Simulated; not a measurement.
System: InF3 (charge 0, triplet). This is an excited state, non-planar and with two F atoms drawn together; the ground state is the trigonal planar closed-shell singlet. SMILES of the parent species: [In]([F])([F])[F]
Geometry from a B3LYP-D3(BJ)/def2-TZVP optimisation:
```xyz
4

In    -0.0975    -0.2383    -0.3262
F     -1.6985    -0.6329     0.7488
F      0.6395     1.7392     0.0902
F      1.5897     0.1909     0.9371
```
Charge 0, spin multiplicity 3.

Problem. Give the harmonic wavenumbers at B3LYP-D3(BJ)/def2-TZVP (finite differences of forces, unscaled).

Solution. 75, 110, 254, 306, 451, 548 cm⁻¹. Zero-point energy 2.5 kcal/mol.

Problem. From these and the geometry, give the ideal-gas thermochemistry at 298.15 K and 1 atm (rigid rotor, harmonic oscillator).

Solution. Point group Cs, rotational symmetry number 1. Rotational constants 6.583, 2.733, 2.726 GHz. S(trans) 41.33, S(rot) 26.29, S(vib) 11.72, S(elec, spin only) 2.18, S 81.5 cal/(mol K). H(298) - H(0) 4.16 kcal/mol; G - E(el) -17.7 kcal/mol.
